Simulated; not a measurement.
Reactions of `C[SiH2][B](N)[AlH2]`.

Computed with an electronic-structure code on PBE0-D4/def2-TZVP structures; ΔE is electronic, products minus reactants. CCSD(T)/CBS adds triple-zeta CCSD(T) − MP2 to the extrapolated MP2 energy (def2 sets, frozen cores). This one scheme is used for every species. For Ge outer-core shells are correlated without core-valence functions, which leaves a few kJ/mol of doubt a bond. Scalar relativity is left out up to krypton. Each species was taken in one conformer, which may not be the lowest. Close contacts that the SMILES don't draw, and that count in the energies: Al···F 1.96 Å in `F[CH](F)[AlH2]`.

| reaction | HF/CBS(def2) (kJ/mol) | MP2/CBS(def2) (kJ/mol) | CCSD(T)/CBS(def2) (kJ/mol) |
| --- | --- | --- | --- |
| `C[SiH2][B](N)[AlH2]` + H₂ → `C[SiH2]BN` + `[AlH3]` | -82 | -46 | -46 |
| `C[SiH2][B](N)[AlH2]` + `N[CH2][GeH3]` → `C[SiH2][CH2][GeH3]` + `N[B](N)[AlH2]` | -211 | -216 | -204 |
| `C[SiH2][B](N)[AlH2]` + `CC(C)CF` → `CC(C)[CH2][AlH2]` + `C[SiH2]B(N)F` | -229 | -240 | -225 |
| `C[SiH2][B](N)[AlH2]` + trifluoromethane → `C[SiH2]B(N)F` + `F[CH](F)[AlH2]` | -145 | -158 | -151 |
| `C[SiH2][B](N)[AlH2]` + `[SiH3]B1B[SiH2]1` → `C[SiH2][B]([AlH2])[SiH3]` + `NB1B[SiH2]1` | 16 | 58 | 48 |
| `C[SiH2][B](N)[AlH2]` → `[BH2][AlH][N](C)[SiH3]` | 31 | 57 | 61 |
| `C[SiH2][B](N)[AlH2]` + `OP[SiH3]` → `O[P]([AlH2])[SiH3]` + `C[SiH2]BN` | -74 | -81 | -75 |
| `C[SiH2][B](N)[AlH2]` + SiH₄ → `C[SiH2][B]([AlH2])[SiH3]` + NH₃ | 135 | 132 | 126 |
| `C[SiH2][B](N)[AlH2]` + `NC=O` → `N[B](N)[AlH2]` + `C[SiH2]C=O` | -57 | -51 | -50 |
| `C[SiH2][B](N)[AlH2]` + H₂S → `[AlH2][SH]` + `C[SiH2]BN` | -167 | -161 | -152 |

Largest T1 diagnostic: 0.016, for `NC=O`.

Wall times of runs on species here (2 to 16 atoms): PBE0-D4/def2-TZVP relaxation (24 runs), 0.15 s to 2.6 min each on 2 to 4 threads, plus one NVIDIA H100 GPU for one of the runs; PBE0-D4/def2-TZVP vibrational analysis (20 runs), 0.15 s to 8.3 min each on 2 to 4 threads. They ran on various AMD EPYC, Arm Neoverse and Intel Xeon processors (where recorded). Some hosts and some GPUs were shared, so the times are rough. The program was a development build.
